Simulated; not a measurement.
Input file:

```yaml
crystal:
  periodic: [false, false, false]
  atoms:
    - { symbol: Sn, position_ang: [0.0, 0.0, 0.0] }
    - { symbol: H, position_ang: [0.0, 0.0, 2.09] }
    - { symbol: O, position_ang: [1.8483, 0.0, -0.6527] }
    - { symbol: H, position_ang: [2.1646, -0.9521, -0.7693] }
    - { symbol: H, position_ang: [-0.8195, 1.4198, -0.5794] }
    - { symbol: H, position_ang: [-0.8195, -1.4198, -0.5794] }
    - { symbol: P, position_ang: [1.4475, 2.1829, 0.8703] }
    - { symbol: H, position_ang: [2.5398, 1.7418, 1.6632] }
    - { symbol: H, position_ang: [1.9378, 2.9039, -0.2505] }
    - { symbol: H, position_ang: [0.5684, 0.8571, 2.1074] }
basis:
  gaussian: { orbitals: def2-SVP }
hamiltonian:
  xc: pbe
relax:
  f_tol: 0.15
  max_steps: 25
  restrain:
    - { distance: [0, 6], at: 3.66, k: 30.0 }
    - { distance: [9, 1], at: 1.86, k: 30.0 }
    - { distance: [0, 1], at: 1.74, k: 30.0 }
    - { distance: [9, 6], at: 1.42, k: 30.0 }
```

Command:

```bash
$ dft run input.yaml --threads 2 --pin off --max-ram 3072MiB --backend cpu --events-out ev --progress --plain --runs-dir out
```

Hardware: 2 threads of Arm Neoverse V1, on a shared host.

Q: Roughly how long does this run take, and how much memory?

A: 18 s, with a peak of 0.14 GiB, for 9 ionic steps.
